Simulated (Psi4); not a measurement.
C$_{2}$H$_{4}$NO, charge -1, singlet, geometry from GFN2-xTB (a state made from the parent by changing its charge) (a gas-phase anion, which may not be bound at this level); CAM-B3LYP/cc-pVDZ (Psi4).

Input for Psi4:
```
memory 2 GB

molecule mol {
-1 1
  C    -1.444879   -0.187095   -0.023991
  N    -0.227818   -0.422264   -0.760120
  C     0.865417    0.001236   -0.199836
  O     1.084768    0.587142    0.878772
  H    -2.132934    0.436778   -0.616608
  H    -1.958683   -1.141530    0.172275
  H    -1.269454    0.314972    0.939967
  H     1.754431   -0.236350   -0.862011
}

set basis cc-pvdz
set reference rks
set scf_type pk
set puream true
set d_convergence 1e-8
set dft_radial_points 99
set dft_spherical_points 590

energy('cam-b3lyp')
print_variables()
```

Output, abridged:

```
   => Loading Basis Set <=

    Name: CC-PVDZ
    Role: ORBITAL
    Keyword: BASIS

         ---------------------------------------------------------
                                   SCF
               by Justin Turney, Rob Parrish, Andy Simmonett
                          and Daniel G. A. Smith
                              RKS Reference
         ---------------------------------------------------------

  ==> Geometry <==

    Molecular point group: c1
    Full point group: C1

    Geometry (in Angstrom), charge = -1, multiplicity = 1:

       Center              X                  Y                   Z               Mass
    ------------   -----------------  -----------------  -----------------  -----------------
         C           -1.506437796102    -0.197726779985    -0.030137871583    12.000000000000
         N           -0.289376796102    -0.432895779985    -0.766266871583    14.003074004430
         C            0.803858203898    -0.009395779985    -0.205982871583    12.000000000000
         O            1.023209203898     0.576510220015     0.872625128417    15.994914619570
         H           -2.194492796102     0.426146220015    -0.622754871583     1.007825032230
         H           -2.020241796102    -1.152161779985     0.166128128417     1.007825032230
         H           -1.331012796102     0.304340220015     0.933820128417     1.007825032230
         H            1.692872203898    -0.246981779985    -0.868157871583     1.007825032230

  Running in c1 symmetry.

  Rotational constants: A =      0.71246  B =      0.21742  C =      0.17197 [cm^-1]
  Rotational constants: A =  21359.12512  B =   6518.16506  C =   5155.52693 [MHz]
  Nuclear repulsion =  113.361451037923430

  Charge       = -1
  Multiplicity = 1
  Electrons    = 32
  Nalpha       = 16
  Nbeta        = 16

  ==> Algorithm <==

  SCF Algorithm Type is PK.
  DIIS enabled.
  MOM disabled.
  Fractional occupation disabled.
  Guess Type is SAD.
  Energy threshold   = 1.00e-06
  Density threshold  = 1.00e-08
  Integral threshold = 1.00e-12

  ==> Primary Basis <==

  Basis Set: CC-PVDZ
    Blend: CC-PVDZ
    Number of shells: 36
    Number of basis functions: 76
    Number of Cartesian functions: 80
    Spherical Harmonics?: true
    Max angular momentum: 2

  ==> DFT Potential <==

   => LibXC <=

    Version 7.1.2
    S. Lehtola, C. Steigemann, M. J. T. Oliveira, and M. A. L. Marques,  SoftwareX 7, 1–5 (2018) (10.1016/j.softx.2017.11.002)

   => Composite Functional: CAM-B3LYP <=

    CAM-B3LYP Hyb-GGA Exchange-Correlation Functional

    T. Yanai, D. P. Tew, and N. C. Handy,  Chem. Phys. Lett. 393, 51 (2004) (10.1016/j.cplett.2004.06.011)

    Deriv               =              1
    GGA                 =           TRUE
    Meta                =          FALSE

    Exchange Hybrid     =           TRUE
    MP2 Hybrid          =          FALSE

   => Exchange Functionals <=

    0.3500         Becke 88 [omega = 0.3300]
    0.4600   Short-range recipe for B88 functional - erf [omega = 0.3300]

   => Exact (HF) Exchange <=

    0.4600            HF,LR [omega = 0.3300]
    0.1900               HF

   => Correlation Functionals <=

    0.1900   Vosko, Wilk & Nusair (VWN5)
    0.8100   Lee, Yang & Parr

   => LibXC Density Thresholds  <==

    XC_HYB_GGA_XC_CAM_B3LYP:  1.00E-14

   => Molecular Quadrature <=

    Radial Scheme          =       TREUTLER
    Pruning Scheme         =           NONE
    Nuclear Scheme         =       TREUTLER

    Blocking Scheme        =         OCTREE
    BS radius alpha        =              1
    Pruning alpha          =              1
    Radial Points          =             99
    Spherical Points       =            590
    Total Points           =         441850
    Total Blocks           =           3177
    Max Points             =            256
    Max Functions          =             76
    Weights Tolerance      =       1.00E-15

  ==> Integral Setup <==

  Using in-core PK algorithm.
[...]
  Whereas there are 222111 unique shell quartets.

  Computing range-separated integrals for PK
  We computed 220996 wK shell quartets total.
  Whereas there are 222111 wK unique shell quartets.

  ==> DiskJK: Disk-Based J/K Matrices <==

    J tasked:                  Yes
    K tasked:                  Yes
    wK tasked:                 Yes
    Omega:               3.300E-01
    Schwarz Cutoff:          1E-12

  Minimum eigenvalue in the overlap matrix is 7.8007700937E-03.
  Reciprocal condition number of the overlap matrix is 1.5483465242E-03.
    Using symmetric orthogonalization.

  ==> Pre-Iterations <==

  SCF Guess: Superposition of Atomic Densities via on-the-fly atomic UHF (no occupation information).

   -------------------------
    Irrep   Nso     Nmo
   -------------------------
     A         76      76
   -------------------------
    Total      76      76
   -------------------------

  ==> Iterations <==

                        Total Energy        Delta E     RMS |[F,P]|

   @RKS iter SAD:  -207.75868528635505   -2.07759e+02   0.00000e+00
   @RKS iter   1:  -208.20561921477733   -4.46934e-01   1.04138e-02 ADIIS/DIIS
   @RKS iter   2:  -208.21746502145265   -1.18458e-02   1.09258e-02 ADIIS/DIIS
   @RKS iter   3:  -208.50095041446099   -2.83485e-01   1.22700e-03 ADIIS/DIIS
   @RKS iter   4:  -208.50411493748902   -3.16452e-03   4.46537e-04 ADIIS/DIIS
   @RKS iter   5:  -208.50447441823999   -3.59481e-04   2.23845e-04 ADIIS/DIIS
   @RKS iter   6:  -208.50459273930113   -1.18321e-04   4.50234e-05 DIIS
   @RKS iter   7:  -208.50459799793742   -5.25864e-06   4.09814e-06 DIIS
   @RKS iter   8:  -208.50459809521880   -9.72814e-08   1.66154e-06 DIIS
   @RKS iter   9:  -208.50459810422808   -9.00928e-09   6.27452e-07 DIIS
   @RKS iter  10:  -208.50459810582939   -1.60131e-09   1.05705e-07 DIIS
   @RKS iter  11:  -208.50459810590613   -7.67386e-11   3.24377e-08 DIIS
   @RKS iter  12:  -208.50459810591261   -6.48015e-12   6.01383e-09 DIIS
  Energy and wave function converged.

  ==> Post-Iterations <==

   Electrons on quadrature grid:
      Ntotal   =   31.9999997150 ; deviation = -2.850e-07

    Orbital Energies [Eh]
    ---------------------

    Doubly Occupied:

[...]
      16A     -0.034344

    Virtual:

[...]
    Final Occupation by Irrep:
              A
    DOCC [    16 ]
    NA   [    16 ]
    NB   [    16 ]

  @RKS Final Energy:  -208.50459810591261

   => Energetics <=

    Nuclear Repulsion Energy =            113.3614510379234304
    One-Electron Energy =                -515.6063606196598812
    Two-Electron Energy =                 214.1694359758979260
    DFT Exchange-Correlation Energy =     -20.4291245000740673
    Empirical Dispersion Energy =           0.0000000000000000
    VV10 Nonlocal Energy =                  0.0000000000000000
    Total Energy =                       -208.5045981059126063

Computation Completed

Properties will be evaluated at   0.000000,   0.000000,   0.000000 [a0]

Properties computed using the SCF density matrix

 Multipole Moments:

 ------------------------------------------------------------------------------------
     Multipole            Electronic (a.u.)      Nuclear  (a.u.)        Total (a.u.)
 ------------------------------------------------------------------------------------

 L = 1.  Multiply by 2.5417464519 to convert [e a0] to [Debye]
 Dipole X            :          3.0376810           -3.6061959           -0.5685149
 Dipole Y            :          0.5448919           -0.6228182           -0.0779263
 Dipole Z            :          0.3415791           -0.3600987           -0.0185196
 Magnitude           :                                                    0.5741295

 ------------------------------------------------------------------------------------

  Variable Map:
  ----------------------------------------------------------------------------
[...]
  Array Variable Map:
  ----------------------------------------------------------------------------
[...]
[...]
```
